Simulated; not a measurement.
Starting geometry of a relaxation: WF6 (intended: bonds 6 F–W), positions of W1 and F6 exchanged.

```xyz
7

W      0.8928     1.5956     0.1826
F      1.1077    -0.4605    -1.3919
F     -1.1077     0.4605     1.3919
F     -1.1629     0.7864    -1.1856
F     -0.8928    -1.5956    -0.1826
F      0.0000     0.0000     0.0000
F      1.1629    -0.7864     1.1856
```
Charge 0, spin multiplicity 3.

Method: PBE/def2-TZVP with def2 ECPs, unrestricted.

After 35 energy evaluations the energy has fallen by 482.6 kcal/mol and the intended bonds are there. Against the start: Newly counted as bonds: W1–F5 (3.67 → 2.05 Å). The end point (Cs): minimum.

Final geometry:
```xyz
7

W      0.1075     0.2124     0.0897
F      1.4201    -0.2528    -1.2017
F     -1.2078     0.6718     1.3768
F     -0.2259     1.8143    -0.7584
F     -0.2293    -1.8033     0.2077
F     -1.2031    -0.7294    -1.1698
F      1.3384     0.0869     1.4557
```

Another start of this set ends 3.26 kcal/mol lower at this level (same bonds; that end against this one: sorted bond angles differing by up to 17°; C2). At the end point <S²> = 2.00. Spin–orbit coupling is left out, which matters for heavy atoms. The multiplicity was held at 3; other spin states were not computed. This triplet is an excited state: the ground state of WF6 (d⁰) is an octahedral closed-shell singlet. Bonds are judged by distance (1.2 times the sum of covalent radii, 1.32 for bridging hydrogen, 1.5 where pieces are held stiffly; atoms across a flat four-ring of two O, N, S or halogen bridges, and doubly bridged s-block atoms, are not joined).
